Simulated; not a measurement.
`FCCO[SiH3]` + `C[SiH2]O` → `C[SiH2]OCF` + `CO[SiH3]`  (substitution at a C–C bond)

Calculated with an electronic-structure code (gas phase, PBE0-D4/def2-TZVP geometries, no zero-point term in ΔE). CCSD(T)/CBS is the MP2 limit (def2-TZVPP, def2-QZVPP) plus CCSD(T) − MP2 in def2-TZVPP, frozen cores. This one scheme is used for every species. Functionals use def2-TZVPP. B3LYP here is the variant with VWN-RPA as its local correlation; programs differ in this. HSE06 is defined as in plane-wave codes. Each species was taken in one conformer, which may not be the lowest.

```csv
level,ΔE (kJ/mol),difference from CCSD(T)/CBS
LDA (SPW92),23.0,-4.2
B97M-V,22.1,-5.1
B3LYP-D4,19.0,-8.2
HSE06-D4,23.1,-4.1
ωB97X-V,20.4,-6.8
B2PLYP,22.0,-5.2
revPBE,21.6,-5.6
B3LYP,20.3,-6.9
r2SCANh,22.4,-4.8
BHLYP,21.1,-6.1
MP2/def2-SVP,14.2,-13.0
MP2/def2-TZVPP,26.7,-0.5
CCSD(T)/def2-TZVPP,23.8,-3.4
HF/def2-QZVPP,18.5,-8.7
MP2/CBS(def2),30.0,2.8
CCSD/CBS(def2),27.6,0.4
CCSD(T)/CBS,27.2,0
```

Largest T1 diagnostic among the species: 0.011.

At CCSD(T), def2-SVP lies −16.0 kJ/mol from the extrapolated value and def2-TZVPP −3.4 kJ/mol. In def2-TZVPP, CCSD(T) changes the Hartree–Fock value by +5.6 kJ/mol (the triples alone add −0.5 kJ/mol) and MP2 changes it by +8.4 kJ/mol.

CCSD(T)/CBS has its own doubt, a few kJ/mol and more with outer-core shells, so smaller differences from it don't rank the levels.

Wall-clock times of runs on species here (9 to 12 atoms): PBE0-D4/def2-TZVPP single point (4 runs), 2.6 to 3.5 s each; PBE0-D4/def2-TZVP vibrational analysis (4 runs), 80 s to 3.1 min each. They ran on 2 to 4 threads of Arm Neoverse V1 or Intel Xeon Platinum 8175M (where recorded). Some hosts were shared with other jobs. The program was a development build.
